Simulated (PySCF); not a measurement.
Trends in electronic spectra. Computed with PySCF 2.14.0, density-fitted response routines, TDDFT wB97X-D/def2-SVPD, vertical, gas phase, core orbitals frozen in the response. Geometries: GFN2-xTB; one conformer of each isolated species. Triplets are in the Tamm–Dancoff approximation. 'Strongest' means the level of largest summed f among the lowest 8 singlets; it needn't be the same kind of state in each.

Problem. Rank by computed lowest singlet excitation energy, lowest first.
A. `O=S1(=O)CC=CC1`
B. `c1ccccc1C=C`
C. `C1(C#C)=CC=CCC1`
D. `N#Cc1cc(Cl)nnn1`
E. `FC(F)CO[SiH3]`

Solution. D (3.33 eV), C (4.29 eV), B (5.08 eV), A (6.82 eV), E (7.45 eV).

```tsv
SMILES	S1 (eV)	first f ≥ 0.01 (nm)	f (S1)	strongest (eV)	f (strongest)	S1 mainly
N#Cc1cc(Cl)nnn1	3.33	231	0.001	6.37	0.53	H→L (94%)
C#CC1=CC=CCC1	4.29	289	0.308	4.29	0.31	H→L (97%)
C=Cc1ccccc1	5.08	244	0.164	6.70	0.47	H→L (46%)
O=S1(=O)CC=CC1	6.82	182	0.032	7.06	0.13	H-1→L (97%)
FC(F)CO[SiH3]	7.45	155	0.000	8.63	0.05	H→L (92%)
```

H and L stand for HOMO and LUMO.

Mean S1 by what the SMILES shows (count): a double or triple bond but no aromatic ring 5.56 eV (2); an aromatic ring 4.21 eV (2).

Cost: 5 timed runs behind this (TDDFT wB97X-D/def2-SVPD; inputs of 10 to 16 atoms) took 27 to 68 s of wall time each (median 38 s), on one thread of Arm Neoverse N1 or Arm Neoverse V1 (where recorded). Some hosts were shared, so the times are rough.
